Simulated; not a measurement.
Start from `[AlH2][O]CCCl` and change one atom or group to get `OBCCCl`.

PBE0-D4/def2-TZVP geometries, multiplicity 1. Each molecule was computed in one conformer, which needn't be the lowest.

```tsv
property	`[AlH2][O]CCCl`
HOMO energy (PBE/def2-TZVPP) / eV	-6.89
HOMO–LUMO gap (PBE0/def2-TZVPP) / eV	7.07
HOMO–LUMO gap (ωB97M-V/def2-TZVPP) / eV	10.99
LUMO energy (ωB97M-V/def2-TZVPP) / eV	0.36
HOMO energy (PBE0/def2-TZVPP) / eV	-8.29
HOMO–LUMO gap (PBE/def2-TZVPP) / eV	4.91
```

Question: What does the change do to each property? (An estimate is asked.)

Answer: The calculation gave: 
```
                               property  `OBCCCl`  shift
      HOMO energy (PBE/def2-TZVPP) / eV     -6.79   0.10
   HOMO–LUMO gap (PBE0/def2-TZVPP) / eV      8.14   1.07
HOMO–LUMO gap (ωB97M-V/def2-TZVPP) / eV     12.40   1.41
  LUMO energy (ωB97M-V/def2-TZVPP) / eV      1.88   1.52
     HOMO energy (PBE0/def2-TZVPP) / eV     -8.20   0.09
    HOMO–LUMO gap (PBE/def2-TZVPP) / eV      5.70   0.79
```

With PBE0 the HOMO rises by 0.09 eV and the LUMO rises by 1.16 eV, so the gap widens by about 1.07 eV. PBE moves the HOMO by 0.10 eV and ωB97M-V by 0.12 eV.

Positive LUMOs are unbound, so they and the gaps depend on the basis.

Wall times of runs on species here (11 atoms): PBE0-D4/def2-TZVPP single point (2 runs), 2.2 to 4.4 s each; wB97M-V/def2-TZVPP single point (2 runs), 8.5 to 14 s each; PBE0-D4/def2-TZVP relaxation (2 runs), 31 to 54 s each; PBE0-D4/def2-TZVP vibrational analysis, 3.1 min. They ran on 4 threads of Arm Neoverse V1 or Arm Neoverse V2. The hosts were shared, so the times are rough. The program was a development build.
